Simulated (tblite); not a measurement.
C4H9ClF2Si.
Atom-mapped SMILES: `[F:1][C:2]([F:3])([Cl:4])[CH2:5][CH2:6][CH2:7][SiH3:8]` (hydrogens: H9, H10 on C5; H11, H12 on C6; H13, H14 on C7; H15, H16, H17 on Si8)

Structure optimised with GFN2-xTB, isolated species.

Problem. Give the optimised bond lengths and angles.

Solution. 
```tsv
bond	length (Å)
F1–C2, C2–F3	1.348
C2–Cl4	1.788
C2–C5	1.514
C5–C6	1.530
C6–C7	1.524
C7–Si8	1.906
C5–H9, C5–H10	1.092
C6–H11, C6–H12	1.091
C7–H13, C7–H14	1.091
Si8–H15, Si8–H16, Si8–H17	1.463
```

Bonds in one row agree within 0.01 Å and their mean is given. A selection of angles:
```tsv
angle	degrees
F1–C2–F3	105.4
F1–C2–Cl4	107.5
F1–C2–C5	111.3
Cl4–C2–C5	112.6
C2–C5–C6	112.3
C5–C6–C7	111.4
C6–C7–Si8	112.7
```

Torsions: F1–C2–C5–C6 -177° (antiperiplanar); C2–C5–C6–C7 177° (antiperiplanar); C5–C6–C7–Si8 180° (antiperiplanar). The mirror-image conformer, all signs reversed, is as good.

Of the pairs four or more bonds apart, Cl4···H12 is among the closest relative to their van der Waals radii: 2.77 Å, 94 % of the sum of Bondi's values. Si8 (SiH3 silicon) is tetrahedral (angles from 108.5° to 110.2°).

Point group: C1 (no symmetry element, even within 0.4 Å). Its GFN2-xTB frequencies are all real (lowest 46 cm⁻¹). One conformer, not necessarily the lowest.

These are computed values.

Wall-clock times with 17 atoms in the input: GFN2-xTB geometry optimisation, 0.3 s; GFN2-xTB harmonic vibrations run, 0.66 s. They ran on one thread of Arm Neoverse V1. This isn't a like-for-like benchmark. The hosts were shared, so the times are rough.
